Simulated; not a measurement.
Reactions of `CB(N)O[SiH3]`.

Computed with an electronic-structure code on PBE0-D4/def2-TZVP structures; ΔE is electronic, products minus reactants. CBS: MP2 limit from def2 TZ/QZ plus the TZ coupled-cluster correction, frozen cores. This one scheme is used for every species. DFT in def2-TZVPP. B3LYP here is the variant with VWN-RPA as its local correlation; programs differ in this. Triplets are unrestricted, without spin–orbit coupling. For Br, Ga outer-core shells are correlated without core-valence functions, which leaves a few kJ/mol of doubt a bond. Scalar relativity is left out up to krypton. Each species was taken in one conformer, which may not be the lowest.

```json
{"reaction": "`CB(N)O[SiH3]` + H–F → `CB(N)F` + `O[SiH3]`", "CCSD(T)/CBS(def2) (kJ/mol)": "-15"}
{"reaction": "`CB(N)O[SiH3]` + `[OH][GaH][Br]` → `[SiH3][O][GaH][Br]` + `CB(N)O`", "CCSD(T)/CBS(def2) (kJ/mol)": "-9"}
{"reaction": "`CB(N)O[SiH3]` + CH₃OH → `COB(N)O[SiH3]` + CH₄", "CCSD(T)/CBS(def2) (kJ/mol)": "?"}
{"reaction": "`CB(N)O[SiH3]` + HCl → `CB(Cl)O[SiH3]` + NH₃", "CCSD(T)/CBS(def2) (kJ/mol)": "13"}
{"reaction": "`CB(N)O[SiH3]` → `NBO[SiH3]` + `[CH2]` (triplet)", "CCSD(T)/CBS(def2) (kJ/mol)": "479"}
{"reaction": "`CB(N)O[SiH3]` + H–F → `CB(F)O[SiH3]` + NH₃", "CCSD(T)/CBS(def2) (kJ/mol)": "-38"}
{"reaction": "`CB(N)O[SiH3]` + H₂ → `NBO[SiH3]` + CH₄", "CCSD(T)/CBS(def2) (kJ/mol)": "-24"}
{"reaction": "`CB(N)O[SiH3]` + `C=NBC` → `C=NB(C)[SiH3]` + `CB(N)O`", "CCSD(T)/CBS(def2) (kJ/mol)": "?"}
{"reaction": "`CB(N)O[SiH3]` + PH₃ → `CB(N)P` + `O[SiH3]`", "CCSD(T)/CBS(def2) (kJ/mol)": "?"}
{"reaction": "`CB(N)O[SiH3]` → `BN[SiH2]OC`", "CCSD(T)/CBS(def2) (kJ/mol)": "162"}
```

Task: Fill in the missing values. (Best estimate.)

Result: Computed: `CB(N)O[SiH3]` + CH₃OH → `COB(N)O[SiH3]` + CH₄: -116.9 kJ/mol; `CB(N)O[SiH3]` + `C=NBC` → `C=NB(C)[SiH3]` + `CB(N)O`: +97.5 kJ/mol; `CB(N)O[SiH3]` + PH₃ → `CB(N)P` + `O[SiH3]`: +107.3 kJ/mol.

Largest T1 diagnostic: 0.015, for `C=NB(C)[SiH3]`.

Wall-clock times of runs on species here (2 to 14 atoms): PBE0-D4/def2-TZVPP single point (22 runs), 0.05 to 4.9 s each on 2 to 4 threads, plus one NVIDIA H100 GPU for one of the runs; PBE0-D4/def2-TZVP vibrational analysis (19 runs), 0.15 s to 2.8 min each on 2 to 4 threads. They ran on various AMD EPYC, Arm Neoverse and Intel Xeon processors (where recorded). Some hosts and some GPUs were shared, and the program was a development build.
